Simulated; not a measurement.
Problem. All-electron atom: U3+ in [Rn] 5f3 (the NIST ground configuration). Calculated with a radial shooting solver on a logarithmic mesh with Libxc functionals: scalar-relativistic Kohn-Sham, exchange-only LDA, spin-unpolarised, spherical densities, finite nucleus; Fermi nuclear charge, rms radius 5.8571 fm. Some entries of the table are withheld. Estimate them.

| orbital | occ. | eigenvalue (eV) | r(max) (bohr) |
|---|---|---|---|
| 1s | 2 | -115853.7 | 0.008138 |
| 2s | 2 | -21682.74 | 0.04835 |
| 2p | 6 | -18039.68 | 0.04128 |
| 3s | 2 | -5490.039 | 0.1368 |
| 3p | 6 | -4478.131 | 0.1395 |
| 3d | 10 | -3595.172 | 0.1140 |
| 4s | 2 | (1) | 0.3047 |
| 4p | 6 | -1082.666 | 0.3256 |
| 4d | 10 | -748.4134 | 0.3286 |
| 4f | 14 | -393.8458 | 0.2852 |
| 5s | 2 | -330.7613 | 0.6330 |
| 5p | 6 | -228.1265 | 0.7035 |
| 5d | 10 | -120.0095 | 0.7969 |
| 6s | 2 | -69.0992 | 1.347 |
| 6p | 6 | (2) | 1.607 |
| 5f | 3 | -24.3677 | 1.062 |

Solution. 
(1) 4s eigenvalue (eV): -1413.490
(2) 6p eigenvalue (eV): -44.2368

Cost: the run behind this took 1.1 s on one thread (processor not recorded).
